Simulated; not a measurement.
The fermium ion Fm33+, configuration [Kr] 4d10 4f14 5s2 5p5.

All-electron calculation, scalar-relativistic Kohn-Sham, PBE, spin-polarised, spherical densities, finite nucleus; open shells are filled with parallel spins first (spin-orbit coupling, left out, can overturn this in heavy ions); Fermi nuclear charge, rms radius 5.89 fm (estimated from 0.836 A^(1/3) + 0.57 fm). Program: a radial shooting solver on a logarithmic mesh with Libxc functionals.

Energy parts (Ry):
part                        energy
total                  -68408.4268
kinetic                 83792.0882
electron-nucleus      -171031.1397
Hartree                 19847.8234
exchange-correlation    -1017.1988

Orbitals (lengths in bohr, moments of r in powers of bohr):
| orbital | occ. | eigenvalue (Ry) | <1/r> | <r> |
|---|---|---|---|---|
| 1s up | 1 | -10553.56 | 143.7 | 0.01200 |
| 1s down | 1 | -10553.53 | 143.7 | 0.01200 |
| 2s up | 1 | -2100.169 | 33.95 | 0.05031 |
| 2s down | 1 | -2100.153 | 33.95 | 0.05031 |
| 2p up | 3 | -1703.154 | 26.92 | 0.04810 |
| 2p down | 3 | -1703.130 | 26.92 | 0.04810 |
| 3s up | 1 | -598.5027 | 12.42 | 0.1300 |
| 3s down | 1 | -598.4832 | 12.42 | 0.1300 |
| 3p up | 3 | -490.2370 | 10.47 | 0.1362 |
| 3p down | 3 | -490.2161 | 10.47 | 0.1362 |
| 3d up | 5 | -408.3487 | 9.611 | 0.1244 |
| 3d down | 5 | -408.3284 | 9.611 | 0.1244 |
| 4s up | 1 | -211.4514 | 5.481 | 0.2775 |
| 4s down | 1 | -211.4193 | 5.481 | 0.2775 |
| 4p up | 3 | -175.8483 | 4.719 | 0.3016 |
| 4p down | 3 | -175.8144 | 4.720 | 0.3016 |
| 4d up | 5 | -144.4128 | 4.275 | 0.3098 |
| 4d down | 5 | -144.3747 | 4.276 | 0.3097 |
| 4f up | 7 | -112.9337 | 3.956 | 0.2962 |
| 4f down | 7 | -112.8949 | 3.958 | 0.2960 |
| 5s up | 1 | -98.41456 | 2.714 | 0.5326 |
| 5s down | 1 | -98.23907 | 2.717 | 0.5324 |
| 5p up | 3 | -85.45147 | 2.395 | 0.5829 |
| 5p down | 2 | -85.26342 | 2.396 | 0.5829 |

The highest occupied level is 5p down at -1160.1 eV. Summed over all electrons, <r^2> = 6.209 bohr^2, which gives a Langevin (diamagnetic) susceptibility term of -4.92 x 10^-6 cm^3/mol. The density falls to 0.001 e/bohr^3 at r = 1.33 bohr. For comparison, the ionisation energy in NIST's Atomic Spectra Database is 1150 eV (theoretical). In exact Kohn-Sham theory the highest level is minus the ionisation energy, but local and semilocal functionals leave it too shallow, through self-interaction and a potential that decays too fast; potentials with the right tail come closer.

Timing: the calculation behind this took 0.28 s (wall time) on one thread (processor not recorded).
